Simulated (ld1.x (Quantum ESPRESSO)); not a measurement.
Building the RRKJ potential for Rh (LDA (PZ), scalar-relativistic).

rhodium, norm-conserving RRKJ (Kleinman–Bylander form), made with ld1.x (Quantum ESPRESSO) 7.5 (LDA (PZ), scalar-relativistic). Core [Ar] 3d10 4s2, reference 4p6 4d8 5s1 5p0. Waves: 4p (bound): rc 1.05 bohr; 4d (bound): rc 1.70 bohr; 5s (bound): rc 2.30 bohr. Local part: the s channel. Core correction: a·sin(br)/r model core inside 1.00 bohr. rho0 = 0.01.

All-electron outer shells of the reference configuration (LDA (PZ), scalar-relativistic, ld1.x):

```tsv
shell	level (eV)	outermost node (bohr)	outermost maximum (bohr)
3d	-301.01	–	0.29
4s	-82.55	0.47	0.88
4p	-50.53	0.47	0.94
4d	-6.15	0.46	1.15
5s	-4.59	1.19	2.63
5p	-0.97	1.35	3.78
```

Task: Does this generation succeed?

Result: No. ld1.x (Quantum ESPRESSO) 7.5 stopped with "compute_phi: phi has nodes before r_c": the RRKJ expansion in Bessel functions gave a pseudo-wave with a node inside its radius. Before that it printed "This function has    1 nodes for 0 < r <    1.044".

The run behind this lasted 0.11 s of wall time on one thread (processor not recorded).
